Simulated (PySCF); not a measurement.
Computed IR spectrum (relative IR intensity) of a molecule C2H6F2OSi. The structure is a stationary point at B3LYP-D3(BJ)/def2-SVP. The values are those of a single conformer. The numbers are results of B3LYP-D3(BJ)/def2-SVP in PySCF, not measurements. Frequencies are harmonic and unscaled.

Lines under 2 % of the strongest are left out, and lines within 2 cm⁻¹ are merged.

```tsv
ν (cm⁻¹)	relative intensity
312	5.2
408	3.7
519	5.6
646	31
766	2.2
915	99
946	20
1005	18
1041	73
1117	59
1218	14
1268	100
1460	5.0
1484	3.9
2249	14
2260	72
3044	13
3133	6.0
3169	3.7
```

Problem. Identify the compound among the candidates.
(A) OCC(F)(F)[SiH3]
(B) COC(F)(F)[SiH3]
(C) C[Si](F)(F)CO
(D) C[C@@H](F)[Si@@H](O)F

Solution. B, COC(F)(F)[SiH3]
